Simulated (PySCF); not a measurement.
Predicted microwave data (PBE0/def2-SVPD in PySCF (dipole) on a GFN2-xTB geometry, gas phase) for one isomer of C6H7FO2:

| Property | Result |
| --- | --- |
| Rotational constants | A = 2221, B = 1647, C = 962.7 MHz |
| Dipole components | \|μa\| = 1.43 D, \|μb\| = 3.27 D, \|μc\| = 0.00 D |
| Inertial defect | -9.42 u·Å² |
| κ | 0.09 |

Question: Which candidate fits, each taken in the one conformer that was computed?
A. `[F:1][CH2:2][O:3][C:4]1=[CH:5][CH2:6][CH:7]=[CH:8][O:9]1` with F1–C2–O3–C4 180°, C2–O3–C4–C5 180°
B. `[O:1]=[C:2]1[CH2:3][CH:4]=[CH:5][O:6][C@@H:7]1[CH2:8][F:9]` with O6–C7–C8–F9 93°, O1–C2–C3–C4 -151°, C2–C3–C4–C5 -6°, C4–C5–O6–C7 -14°, C5–O6–C7–C8 165°
C. `[CH2:1]=[CH:2]/[C:3]([C:4](=[O:5])[OH:6])=[C:7](/[CH3:8])[F:9]` with C1–C2–C3–C4 0°, C2–C3–C4–O5 -40°, C3–C4–O6–H -178°
D. `[CH3:1][O:2][C:3]1=[C:4]([F:5])[CH2:6][CH2:7][C:8]1=[O:9]` with C1–O2–C3–C4 0°
E. `[CH3:1][O:2][C:3]1=[CH:4][C@@H:5]([F:6])[CH:7]=[CH:8][O:9]1` with C1–O2–C3–C4 176°

Answer: D. It is COC1=C(F)CCC1=O, an asymmetric top, point group Cs. The candidates at the same level (rigid rotor, commonest isotopes):

```csv
SMILES,A (MHz),B (MHz),C (MHz),μa (D),μb (D),μc (D),Δ (u·Å²),point group,rotor
COC1=C(F)CCC1=O,2221,1647,962.7,1.43,3.27,0.00,-9.42,Cs,asymmetric top
FCOC1=CCC=CO1,4816,919.1,779.4,2.47,1.43,0.00,-6.43,Cs,near-prolate asymmetric top
O=C1CC=CO[C@@H]1CF,2645,1340,953.1,2.74,0.81,0.55,-38.11,C1,asymmetric top
COC1=C[C@@H](F)C=CO1,3524,1154,931.2,2.26,2.19,1.02,-38.55,C1,asymmetric top
C=C/C(C(=O)O)=C(/C)F,2037,1522,928.1,1.30,1.80,0.74,-35.51,C1,asymmetric top
```

`COC1=C[C@@H](F)C=CO1` has A 59 % too high; `O=C1CC=CO[C@@H]1CF` has A 19 % too high; `C=C/C(C(=O)O)=C(/C)F` has A 8 % too low; `FCOC1=CCC=CO1` has A 117 % too high. In the right answer the mirror of this Cs structure is the ab plane, so μc vanishes by symmetry. No structure here is proved a minimum.

Time and hardware: 5 timed runs behind this (TDDFT PBE0/def2-SVPD; inputs of 16 atoms) needed 45 s to 1.7 min of wall time each (median 50 s), on one thread of various Arm Neoverse processors. The hosts were shared with other jobs.
